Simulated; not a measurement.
`C[O][Al]([SH])[Br]` → `[SH][AlH][Br]` + `C=O` at 400 K and 1 bar (β-hydride elimination).

Calculated with an electronic-structure code (gas phase, PBE0-D4/def2-TZVP geometries, no zero-point term in ΔE). CCSD(T)/CBS is the MP2 limit (def2-TZVPP, def2-QZVPP) plus CCSD(T) − MP2 in def2-TZVPP, frozen cores. This one scheme is used for every species. For Br outer-core shells are correlated without core-valence functions, which leaves a few kJ/mol of doubt a bond. Scalar relativity is left out up to krypton. One conformer a species, not always the lowest.

```csv
species,CCSD(T)/CBS energy (Eh),H − E (kJ/mol),S (J/(mol·K))
`C[O][Al]([SH])[Br]`,-3328.90419,175.7,425.0
`[SH][AlH][Br]`,-3214.41891,69.9,338.2
`C=O`,-114.39408,83.9,229.4
```

H − E and S are ideal-gas, rigid-rotor, harmonic terms from PBE0-D4/def2-TZVP, for one conformer and one mirror image of each species. 1 Eh = 2625.50 kJ/mol, R = 8.31446 J/(mol·K).

**Question.** By hand: ΔE, ΔH, ΔS and ΔG.

**Answer.** ΔE = (-3214.41891) + (-114.39408) − (-3328.90419) = 0.09120 Eh = 239.4 kJ/mol. Δ(H − E) = 69.9 + 83.9 − 175.7 = -21.9, so ΔH = 217.5 kJ/mol. ΔS = 338.2 + 229.4 − 425.0 = 142.6 J/(mol·K). ΔG = 217.5 − 400 × (142.6)/1000 = 160.5 kJ/mol.

**Question.** By hand: the equilibrium constant, and the temperature at which ΔG would vanish if ΔH and ΔS stayed fixed.

**Answer.** log₁₀ K = −ΔG/(RT ln 10) = -21.0. ΔG = 0 at ΔH/ΔS = 1525 K.

The number of gas molecules changes by +1, which sets the sign of ΔS. A doubt of 5 kJ/mol in ΔE shifts log₁₀ K by 0.7 here. Other conformers and mirror images would add mixing entropy, several J/(mol·K) or more a flexible species. These are equilibria of isolated gas molecules and say nothing of rates. Largest T1 diagnostic: 0.015 (customary marks: 0.02 for closed shells, 0.045 for open ones).

Wall-clock times of runs on species here (4 to 9 atoms): PBE0-D4/def2-TZVPP single point (3 runs), 0.35 to 3.2 s each on 2 to 4 threads; CCSD(T)/def2-QZVPP single point, 7 s on 2 threads; MP2/def2-QZVPP single point (2 runs), 7.5 to 19 s each on 2 to 4 threads; CCSD(T)/def2-TZVPP single point (3 runs), 1 s to 3 min each on 2 to 4 threads; PBE0-D4/def2-TZVP relaxation (3 runs), 4.1 to 45 s each on 2 to 4 threads; PBE0-D4/def2-TZVP vibrational analysis (3 runs), 4 s to 2.3 min each on 2 to 4 threads. The processor wasn't recorded. The program was a development build.
